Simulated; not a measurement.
Relaxation of In(Me)3 (intended: SMILES [CH3][In]([CH3])[CH3]; reference geometry (rough xTB geometry)). Method: PBE0/def2-TZVP with def2 ECPs, restricted as run.

Input:
```yaml
crystal:
  periodic: [false, false, false]
  atoms:
    - { symbol: In, position_ang: [-0.009, 0.0041, 0.0083] }
    - { symbol: C, position_ang: [-1.5441, -1.6167, -0.2381] }
    - { symbol: H, position_ang: [-1.2336, -2.3209, -1.0096] }
    - { symbol: H, position_ang: [-2.4983, -1.1796, -0.5312] }
    - { symbol: H, position_ang: [-1.6739, -2.1606, 0.6967] }
    - { symbol: C, position_ang: [-0.1532, 1.8858, -1.2049] }
    - { symbol: H, position_ang: [0.6075, 1.8968, -1.9852] }
    - { symbol: H, position_ang: [-0.0002, 2.7497, -0.5591] }
    - { symbol: H, position_ang: [-1.136, 1.9578, -1.6699] }
    - { symbol: C, position_ang: [1.6955, -0.2693, 1.4426] }
    - { symbol: H, position_ang: [2.0529, 0.7004, 1.7864] }
    - { symbol: H, position_ang: [2.5208, -0.7929, 0.9605] }
    - { symbol: H, position_ang: [1.3717, -0.8546, 2.3034] }
basis:
  gaussian: { orbitals: def2-TZVP }
hamiltonian:
  xc: pbe0
magnetization:
  spin_polarized: false
relax:
  f_tol: 0.004
  max_steps: 150
  escape_saddle: false
```

Output:

```
[...]
integrals: 0.12 GiB planned
1417 factors; their error is unknown
mean field: 1.02 GiB planned
mean field evaluation 1: about -8411.2151 eV, gradient 8.6e1 eV
mean field evaluation 2: about -8403.5016 eV, gradient 9.5e1 eV
mean field evaluation 4: about -8428.4093 eV, gradient 3.0e0 eV
mean field evaluation 8: about -8428.4201 eV, gradient 4.4e-2 eV
mean field evaluation 16: about -8428.4484 eV, gradient 1.3e-4 eV
mean field -8428.44840179 eV, -309.7397657582 hartree, gradient 9.4e-6 eV, S^2 0.000000; 0 other end points of the search recorded, 0 dependent functions left out
the calculation of the forces begins
reference -8428.44843820 eV, -309.7397670964 hartree; 24, 24 occupied and 173, 173 virtual orbitals, 1417 factors
relax step   1: F+E_penalty+E_count = -8428.44840179 eV  Δ(F+E_penalty+E_count) = +0.000e0 eV  max|allowed force component| = 6.430e-1 eV/Å  Δτ_max = 0.0000 Å  (28 SCF iters, accepted)
these checks for a lower state are left out or cut short: starts, cluster_reference, orbital_swaps, neighbouring_geometries, increment
integrals: 0.12 GiB planned
1417 factors; their error is unknown
mean field: 1.04 GiB planned
mean field -8428.52328202 eV, -309.7425175558 hartree, gradient 2.4e-5 eV, S^2 0.000000; 0 other end points of the search recorded, 0 dependent functions left out
the calculation of the forces begins
reference -8428.52331823 eV, -309.7425188866 hartree; 24, 24 occupied and 173, 173 virtual orbitals, 1417 factors
relax step   2: F+E_penalty+E_count = -8428.52328202 eV  Δ(F+E_penalty+E_count) = -7.488e-2 eV  max|allowed force component| = 1.736e-1 eV/Å  Δτ_max = 0.1554 Å  (29 SCF iters, accepted)
these checks for a lower state are left out or cut short: starts, cluster_reference, orbital_swaps, neighbouring_geometries, increment
integrals: 0.12 GiB planned
1417 factors; their error is unknown
mean field: 1.03 GiB planned
mean field evaluation 32: about -8428.5513 eV, gradient 2.1e-5 eV
mean field -8428.55131193 eV, -309.7435476362 hartree, gradient 2.1e-5 eV, S^2 0.000000; 0 other end points of the search recorded, 0 dependent functions left out
the calculation of the forces begins
reference -8428.55134820 eV, -309.7435489691 hartree; 24, 24 occupied and 173, 173 virtual orbitals, 1417 factors
relax step   3: F+E_penalty+E_count = -8428.55131193 eV  Δ(F+E_penalty+E_count) = -2.803e-2 eV  max|allowed force component| = 5.099e-2 eV/Å  Δτ_max = 0.0634 Å  (30 SCF iters, accepted)
these checks for a lower state are left out or cut short: starts, cluster_reference, orbital_swaps, neighbouring_geometries, increment
integrals: 0.12 GiB planned
1417 factors; their error is unknown
mean field: 1.03 GiB planned
mean field -8428.55233622 eV, -309.7435852783 hartree, gradient 2.0e-5 eV, S^2 0.000000; 0 other end points of the search recorded, 0 dependent functions left out
the calculation of the forces begins
reference -8428.55237254 eV, -309.7435866127 hartree; 24, 24 occupied and 173, 173 virtual orbitals, 1417 factors
relax step   4: F+E_penalty+E_count = -8428.55233622 eV  Δ(F+E_penalty+E_count) = -1.024e-3 eV  max|allowed force component| = 1.305e-2 eV/Å  Δτ_max = 0.0139 Å  (30 SCF iters, accepted)
these checks for a lower state are left out or cut short: starts, cluster_reference, orbital_swaps, neighbouring_geometries, increment
integrals: 0.12 GiB planned
1417 factors; their error is unknown
mean field: 1.04 GiB planned
mean field -8428.55240013 eV, -309.7435876268 hartree, gradient 2.0e-5 eV, S^2 0.000000; 0 other end points of the search recorded, 0 dependent functions left out
the calculation of the forces begins
reference -8428.55243644 eV, -309.7435889611 hartree; 24, 24 occupied and 173, 173 virtual orbitals, 1417 factors
relax step   5: F+E_penalty+E_count = -8428.55240013 eV  Δ(F+E_penalty+E_count) = -6.391e-5 eV  max|allowed force component| = 1.982e-3 eV/Å  Δτ_max = 0.0040 Å  (31 SCF iters, accepted)
integrals: 0.12 GiB planned
1417 factors; their error is unknown
mean field: 1.04 GiB planned
mean field evaluation 64: about -8428.5524 eV, gradient 2.7e-2 eV
mean field -8428.55240013 eV, -309.7435876268 hartree, gradient 2.0e-5 eV, S^2 0.000000; 1 other end points of the search recorded, 0 dependent functions left out
the calculation of the forces begins
reference -8428.55243644 eV, -309.7435889611 hartree; 24, 24 occupied and 173, 173 virtual orbitals, 1417 factors
Total energy: -8428.55243644 eV, -309.7435889611 hartree
Atom 0 at    -0.020063     0.009117     0.014230 Å, force    -0.000827     0.000678     0.001450 eV/Å
Atom 1 at    -1.495130    -1.558787    -0.219420 Å, force     0.000167    -0.000560    -0.000083 eV/Å
Atom 2 at    -1.166712    -2.252456    -0.998589 Å, force     0.000328     0.000181    -0.000871 eV/Å
Atom 3 at    -2.461408    -1.151336    -0.520925 Å, force    -0.000126    -0.000457     0.000326 eV/Å
Atom 4 at    -1.619039    -2.128037     0.703179 Å, force     0.000140     0.000384     0.000537 eV/Å
Atom 5 at    -0.154690     1.823956    -1.159584 Å, force     0.000334     0.000258    -0.000430 eV/Å
Atom 6 at     0.624779     1.824438    -1.926264 Å, force     0.000952    -0.000313    -0.000084 eV/Å
Atom 7 at     0.005905     2.701046    -0.529091 Å, force    -0.000460     0.000222     0.000252 eV/Å
Atom 8 at    -1.122272     1.915191    -1.654385 Å, force     0.000169    -0.000166     0.000197 eV/Å
Atom 9 at     1.627104    -0.254102     1.396013 Å, force    -0.001231    -0.000043    -0.001982 eV/Å
Atom 10 at     2.017309     0.705338     1.738771 Å, force    -0.000143     0.000022     0.000575 eV/Å
Atom 11 at     2.439719    -0.787633     0.894944 Å, force     0.000298    -0.000770    -0.000528 eV/Å
Atom 12 at     1.324598    -0.846733     2.261019 Å, force     0.000398     0.000563     0.000643 eV/Å
Dipole moment:     0.003916    -0.002816    -0.004450 e Å
```

Vibrations at the relaxed geometry, end of the output:

```
Atom 5 at    -0.154690     1.823956    -1.159584 Å, force     0.000332     0.000256    -0.000430 eV/Å
Atom 6 at     0.624779     1.824438    -1.926263 Å, force     0.000953    -0.000313    -0.000085 eV/Å
Atom 7 at     0.005905     2.701046    -0.529091 Å, force    -0.000459     0.000223     0.000252 eV/Å
Atom 8 at    -1.122273     1.915191    -1.654385 Å, force     0.000170    -0.000166     0.000197 eV/Å
Atom 9 at     1.627104    -0.254102     1.396013 Å, force    -0.001234    -0.000043    -0.001983 eV/Å
Atom 10 at     2.017308     0.705338     1.738771 Å, force    -0.000140     0.000025     0.000577 eV/Å
Atom 11 at     2.439719    -0.787633     0.894944 Å, force     0.000299    -0.000771    -0.000530 eV/Å
Atom 12 at     1.324598    -0.846733     2.261019 Å, force     0.000398     0.000563     0.000643 eV/Å
Dipole moment:     0.003917    -0.002816    -0.004450 e Å
Vibrations: -22.66 -16.96 -12.64 115.81 116.70 123.75 476.73 501.05 501.82 607.05 613.63 641.53 708.86 730.52 733.07 1185.64 1185.72 1191.88 1443.25 1446.85 1447.22 1450.94 1451.88 1457.29 3048.83 3049.03 3050.33 3130.59 3130.81 3131.37 3151.20 3151.41 3151.47 cm⁻¹, zero-point energy 2.859462 eV
```

Outcome: the intended bonds are there; not proven a minimum (small imaginary modes left: 23i, 17i, 13i cm⁻¹). Bonds are judged by distance (1.2 times the sum of covalent radii, 1.32 for bridging hydrogen, 1.5 where pieces are held stiffly; atoms across a flat four-ring of two O, N, S or halogen bridges, and doubly bridged s-block atoms, are not joined).
